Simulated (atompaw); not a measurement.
**Plane-wave convergence, PAW (atompaw) potential for molybdenum**

molybdenum, PAW, made with atompaw 4.2.0.5 (PBE, scalar-relativistic). Core [Ar] 3d10, reference 4s2 4p6 4d5 5s0.75 5p0 (charge +0.25). Waves: 4s (bound): rc 1.25 bohr; 5s (bound): rc 2.15 bohr; 4p (bound): rc 1.80 bohr; 5p (bound, empty): rc 2.40 bohr; 4d (bound): rc 1.60 bohr; 4d channel at 0.55 Ry: rc 2.40 bohr. Local part: troulliermartins scheme with l = 3 at -0.5 Ry, radius 1.90 bohr. Core correction: smooth core density matched at 1.85 bohr. Augmentation charge: besselshape compensation charge, radius 2.10 bohr; PAW radius 2.40 bohr; waves and projectors: custom rrkj gramschmidtortho.

The pseudo-atom Hamiltonian at the reference potential is diagonalised in spherical Bessel functions j_l(qr) that vanish at 20 bohr, with q² up to the cutoff. All-electron valence levels (Ry): 4s -4.8444, 5s -0.4003, 4p -2.9444, 5p -0.1591, 4d -0.3901.

How do the lowest levels (Ry) of each channel move with the cutoff, and are there ghosts?

| cutoff (Ry) | s #1 | s #2 | s #3 | p #1 | p #2 | p #3 | d #1 | d #2 | f #1 | f #2 | Σ f·Δε (mRy) |
| --- | --- | --- | --- | --- | --- | --- | --- | --- | --- | --- | --- |
| 8 | -4.7701 | -0.3302 | -0.0312 | -0.4935 | -0.1482 | 0.0085 | -0.0103 | 0.0669 | 0.0676 | 0.1788 | 16805.3 |
| 12 | -4.8279 | -0.3674 | -0.0372 | -2.5511 | -0.1590 | 0.0070 | -0.0167 | 0.0569 | 0.0676 | 0.1788 | 4283.8 |
| 15 | -4.8377 | -0.3830 | -0.0395 | -2.8643 | -0.1590 | 0.0070 | -0.0436 | 0.0347 | 0.0676 | 0.1787 | 2238.7 |
| 21 | -4.8430 | -0.3993 | -0.0419 | -2.9380 | -0.1591 | 0.0070 | -0.2927 | 0.0108 | 0.0676 | 0.1787 | 528.3 |
| 25 | -4.8432 | -0.4000 | -0.0420 | -2.9436 | -0.1591 | 0.0070 | -0.3463 | 0.0100 | 0.0676 | 0.1787 | 226.3 |
| 35 | -4.8434 | -0.4002 | -0.0420 | -2.9440 | -0.1591 | 0.0070 | -0.3877 | 0.0096 | 0.0676 | 0.1787 | 16.4 |
| 45 | -4.8438 | -0.4003 | -0.0420 | -2.9443 | -0.1591 | 0.0070 | -0.3898 | 0.0096 | 0.0676 | 0.1787 | 2.6 |
| 50 | -4.8440 | -0.4003 | -0.0420 | -2.9443 | -0.1591 | 0.0070 | -0.3899 | 0.0096 | 0.0676 | 0.1787 | 2.1 |
| 60 | -4.8441 | -0.4003 | -0.0420 | -2.9443 | -0.1591 | 0.0070 | -0.3900 | 0.0096 | 0.0676 | 0.1787 | 1.4 |
| 70 | -4.8441 | -0.4003 | -0.0420 | -2.9444 | -0.1591 | 0.0070 | -0.3901 | 0.0096 | 0.0676 | 0.1787 | 0.7 |
| 90 | -4.8442 | -0.4003 | -0.0420 | -2.9444 | -0.1591 | 0.0070 | -0.3901 | 0.0096 | 0.0676 | 0.1787 | 0.4 |
| 400 | -4.8443 | -0.4003 | -0.0420 | -2.9444 | -0.1591 | 0.0070 | -0.3901 | 0.0096 | 0.0676 | 0.1787 | 0.0 |

Result: no extra level below or beside the all-electron valence levels (s, p, d, f tested); 10 mRy is reached at 40 Ry and 1 mRy at 70 Ry.

The atompaw run behind this took 3.7 s of wall time on one thread (processor not recorded).
